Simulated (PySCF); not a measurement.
**Spinor energies of Bk⁶⁸⁺ (berkelium, charge +68)**

Start: [Ar] 3d10 4s1; 4s1/2 filled at m_j = +1/2. Calculated with PySCF 2.14 in an even-tempered Gaussian basis (15 s from 14 bohr⁻², ratio 2.8; 13 p from 18 bohr⁻², ratio 2.8; 8 d from 31 bohr⁻², ratio 2.8; 4 f from 68 bohr⁻², ratio 3): generalised Hartree-Fock with the X2C-1e Hamiltonian and a Gaussian nucleus; one run each with spin-orbit coupling (SO) switched off, then screened by Boettger's factors.

```csv
spinor shell,electrons,"ε, spin-free (eV)","ε, screened SO (eV)",weight of nominal j (screened SO),"rms radius, screened SO (bohr)"
1s1/2,2,-137006.1,-136901.9,1.000,0.0140
2s1/2,2,-29927.8,-29896.4,1.000,0.0569
2p1/2,2,-25287.0,-29034.6,1.000,0.0474
2p3/2,4,-25287.0,-24015.2,1.000,0.0576
3s1/2,2,-10823.9,-10815.2,1.000,0.144
3p1/2,2,-9521.1,-10440.0,1.000,0.136
3p3/2,4,-9521.1,-9200.0,1.000,0.154
3d3/2,4,-8499.1,-8647.0,1.000,0.132
4s1/2,1,-5339.7,-5337.7,1.000,0.292
```

(1) Where does 3d5/2 lie, and what is the 3d spin-orbit splitting (screened SO)?

| quantity | spin-free | screened SO |
| --- | --- | --- |
| E (hartree) | -27773.15722 | -27890.31988 |
| M_J | 1/2 | 1/2 |
| ⟨J²⟩ | 0.750 | 0.750 |
| ⟨L²⟩ | 0.000 | 0.219 |
| ⟨S²⟩ | 0.750 | 0.970 |

Each row is a mean over spinors that exchange with the open shell spreads, by up to 9.232 eV (3s1/2).

Breit and QED terms are absent; they matter most for the inner s and p1/2 levels.

Densities and radii are taken from the X2C orbitals without a picture-change correction, which distorts them close to the nucleus.

Without spin-orbit coupling the j labels of p, d and f shells carry no meaning; the spin-free column gives the mean over the occupied spinors of each nl shell.

Answers

(1) At -8398.9 eV, 248.03 eV above 3d3/2.
